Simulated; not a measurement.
Reactions of `CC(=O)[O][Ge]([F])([F])[F]`.

Gas-phase electronic energies from the program, PBE0-D4/def2-TZVP geometries. CCSD(T)/CBS is the MP2 limit (def2-TZVPP, def2-QZVPP) plus CCSD(T) − MP2 in def2-TZVPP, frozen cores. This one scheme is used for every species, atoms too. Open shells (•) are unrestricted, without spin–orbit coupling. Spin–orbit coupling would lower the free atoms: a little for C, F, O; clearly for Ge. def2 core potentials past Kr. Bonds to Br, Ge, Se, Sn are less sure, by a few kJ/mol each and by 10 to 20 or more in all where they break to atoms, as the def2 sets lack core-valence functions. Scalar relativity is left out up to krypton. Each species was taken in one conformer, which may not be the lowest. Close contacts that the SMILES don't draw, and that count in the energies: Ge···O 2.15 Å in `CC(=O)[O][Ge]([F])([F])[F]`; Sn···O 2.65 Å in `CC(=O)[O][SnH3]`.

```csv
reaction,HF/CBS(def2) (eV),CCSD(T)/CBS(def2) (eV)
`CC(=O)[O][Ge]([F])([F])[F]` + `F[Si]([SiH3])(Cl)Cl` → `[F][Ge]([F])([F])[SiH3]` + `CC(=O)O[Si](F)(Cl)Cl`,-1.09,-0.93
`CC(=O)[O][Ge]([F])([F])[F]` + `[NH2][GeH3]` → `[NH2][Ge]([F])([F])[F]` + `CC(=O)[O][GeH3]`,-0.52,-0.36
`CC(=O)[O][Ge]([F])([F])[F]` → 2 C• + 3 F• + Ge• + 3 H• + 2 O•,33.53,48.52
`CC(=O)[O][Ge]([F])([F])[F]` + `[OH][SnH3]` → `CC(=O)[O][SnH3]` + `[OH][Ge]([F])([F])[F]`,-0.54,-0.44
`CC(=O)[O][Ge]([F])([F])[F]` + CH₃OH → `C[O][Ge]([F])([F])[F]` + acetic acid,-0.30,-0.10
`CC(=O)[O][Ge]([F])([F])[F]` + `FB[SeH]` → `[F][Ge]([F])([F])[SeH]` + `CC(=O)OBF`,-0.99,-0.72
`CC(=O)[O][Ge]([F])([F])[F]` + H₂Se → `[F][Ge]([F])([F])[SeH]` + acetic acid,-0.35,-0.30
`CC(=O)[O][Ge]([F])([F])[F]` + HBr → `[F][Ge]([F])([F])[Br]` + acetic acid,-0.55,-0.38
`CC(=O)[O][Ge]([F])([F])[F]` + `BBr` → `[F][Ge]([F])([F])[Br]` + `BOC(C)=O`,-0.83,-0.58
`CC(=O)[O][Ge]([F])([F])[F]` + HCl → `[F][Ge]([F])([F])[Cl]` + acetic acid,-0.52,-0.30
```

Largest T1 diagnostic: 0.016, for `CC(=O)[O][SnH3]`.

Wall times of runs on species here (2 to 11 atoms): PBE0-D4/def2-TZVPP single point (23 runs), 0.2 to 24 s each on 2 to 4 threads, plus one NVIDIA H100 GPU for 2 of the runs; PBE0-D4/def2-TZVP vibrational analysis (22 runs), 1.5 s to 3.2 min each on 2 to 4 threads, plus one NVIDIA H100 GPU for 2 of the runs. They ran on various AMD EPYC and Arm Neoverse processors (where recorded). Some hosts and some GPUs were shared with other jobs. The program was a development build.
